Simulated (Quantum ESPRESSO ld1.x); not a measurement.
All-electron atom: the americium ion Am43+ in [Kr] 4d10 4f6. All-electron calculation, scalar-relativistic Kohn-Sham, LDA (Slater exchange, VWN5 correlation), spin-polarised, spherical densities, point nucleus; open shells are filled with parallel spins first. Program: ld1.x of Quantum ESPRESSO 7.5. Some entries of the table are withheld. Estimate them.

| orbital | occ. | eigenvalue (hartree) | <r> (bohr) |
|---|---|---|---|
| 1s down | 1 | -4680.56 | 0.01299 |
| 1s up | 1 | -4680.56 | 0.01299 |
| 2s up | 1 | -939.209 | 0.05454 |
| 2s down | 1 | -939.187 | 0.05454 |
| 2p up | 3 | -782.445 | 0.05132 |
| 2p down | 3 | -782.424 | 0.05131 |
| 3s up | 1 | -287.608 | 0.1404 |
| 3s down | 1 | -287.242 | 0.1403 |
| 3p up | 3 | -244.345 | 0.1452 |
| 3p down | 3 | -243.956 | 0.1450 |
| 3d up | 5 | -209.104 | 0.1321 |
| 3d down | 5 | -208.795 | 0.1319 |
| 4s up | 1 | -117.725 | 0.2927 |
| 4s down | 1 | -117.222 | 0.2930 |
| 4p up | 3 | -102.794 | 0.3121 |
| 4p down | 3 | -102.329 | 0.3125 |
| 4d up | 5 | -89.0549 | 0.3152 |
| 4d down | 5 | -88.5950 | 0.3158 |
| 4f up | 6 | (1) | 0.2945 |
| 4f down | 0 | (2) | 0.2953 |

Answer. 
(1) 4f up eigenvalue (hartree): -75.7770
(2) 4f down eigenvalue (hartree): -75.2371

The run behind this took 0.83 s on one thread (processor not recorded).
